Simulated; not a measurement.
Ts, configuration [Rn] 5f14 6d10 7s2 7p3 7d2 (a chosen configuration; the ground configuration is not known). Method: scalar-relativistic Kohn-Sham, OLYP, spin-polarised, spherical densities, point nucleus; open shells are filled with parallel spins first (spin-orbit coupling, left out, can overturn this in heavy ions); computed with a radial shooting solver on a logarithmic mesh with Libxc functionals.

Local quantities along the radius. ELF = 1/(1 + alpha^2) is the electron localisation function; alpha = (tau - tau_W)/tau_unif compares the Pauli kinetic energy density with that of the uniform gas (summed over spins); 4 pi r^2 rho is in e/bohr. tau is taken from the large components.

r (bohr)	ELF	alpha	4 pi r^2 rho
0.001004	1.000	0.01636	97.26
0.001416	0.999	0.02441	125.2
0.001981	0.999	0.03866	153.8
0.002772	0.996	0.06709	178.6
0.00391	0.983	0.1331	192.6
0.005471	0.919	0.2963	188.7
0.007718	0.659	0.7190	169.2
0.0108	0.356	1.344	154.6
0.01523	0.406	1.209	173.7
0.02132	0.683	0.6815	224.9
0.03007	0.746	0.5830	248.9
0.04208	0.471	1.060	210.7
0.05888	0.397	1.233	205.0
0.08306	0.685	0.6788	249.8
0.1162	0.481	1.039	200.0
0.1639	0.460	1.084	181.6
0.2294	0.690	0.6705	181.4
0.3236	0.309	1.497	92.09
0.4528	0.612	0.7957	86.73
0.6388	0.521	0.9594	58.92
0.8939	0.471	1.059	31.87
1.251	0.568	0.8715	18.29
1.764	0.470	1.063	7.693
2.469	0.515	0.9700	2.954
3.483	0.354	1.350	1.124
4.873	0.152	2.361	0.4770
6.874	0.106	2.904	0.2103
9.619	0.035	5.257	0.05814
13.57	0.005	13.79	0.009664
18.99	0.000	63.05	0.0007059

On this mesh the ELF has minima near r = 0.013, 0.050, 0.14, 0.32, 0.76 bohr, which separate the shells, and maxima near 0.025 (0.75), 0.083 (0.68), 0.23 (0.69), 0.54 (0.63), 1.3 (0.57), 2.5 (0.52).

Time and hardware: the run behind this took 0.53 s of wall time on one thread (processor not recorded).
